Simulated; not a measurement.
Basis-set extrapolation for `CO[CH](C)[AlH2]` (PBE0-D4/def2-TZVP geometry, frozen core, the Gaussian-basis code of the program). Multiplicity 1, RHF reference.

|  | def2-TZVPP | def2-QZVPP |
| --- | --- | --- |
| HF | -435.660487 | -435.676966 |
| MP2 correlation | -0.847496 | -0.905721 |
| CCSD(T) correlation | -0.933429 | not run |

Energies in hartree. Use E(X) = E(∞) + A·exp(−7.88·√X) for Hartree–Fock and E(X) = E(∞) + B·X^(−2.97) for correlation, with X = 3 and 4, and add CCSD(T) minus MP2 of the smaller set to the MP2 limit.

Q: What is the CCSD(T) energy at the basis-set limit?

A: HF limit: -435.676966 + (-0.016479) × 0.13774 = -435.67924. MP2 limit: -0.905721 + (-0.058225) × 0.74074 = -0.94885. Higher-order term: -0.933429 − (-0.847496) = -0.08593. Total: -436.71402 hartree, 315.3 kJ/mol below CCSD(T)/def2-TZVPP.

Wall-clock times of runs on this molecule (14 atoms): PBE0-D4/def2-TZVPP single point, 2 s; PBE0-D4/def2-TZVP vibrational analysis, 2 min. They ran on 4 threads of Intel Xeon Platinum 8581C. The hosts were shared with other jobs. The program was a development build.
